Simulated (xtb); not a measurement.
Here is a job for xtb.
```
$ xtb coord --gfn 2 --chrg 1 --json

# file coord
$coord
      0.1055605927      -1.2912405257       0.2037743081  o
     -0.0239455134       1.4878812310       0.0777731715  c
      2.6145352851      -2.3437577327      -0.0674621077  c
     -2.7704338732       2.2550823910      -0.0492671632  c
      0.8729510275       2.1685594662       1.8063238369  h
      1.0378656879       2.1533291996      -1.5654717606  h
      2.4643515691      -4.3905916244       0.0853152953  h
      3.4762005470      -1.8247079241      -1.8664099278  h
      3.7653826713      -1.6363462412       1.4859080546  h
     -3.6561763813       1.6122673131      -1.7901508615  h
     -3.8136876994       1.5197954739       1.5600297273  h
     -2.8998394080       4.3034332792      -0.0012801383  h
     -1.0124679199      -1.9710502616      -1.1107223968  h
$end
```

Q: Predict the total energy from GFN2-xTB in xtb.

A: -14.6033 Eh

Q: What HOMO-LUMO gap does GFN2-xTB give?

A: 9.02 eV

Q: Estimate the partial charges in atom order that GFN2-xTB returns for this input.

A: O1 -0.10, C2 0.03, C3 -0.03, C4 -0.15, H5 0.12, H6 0.10, H7 0.13, H8 0.11, H9 0.13, H10 0.08, H11 0.09, H12 0.11, H13 0.38
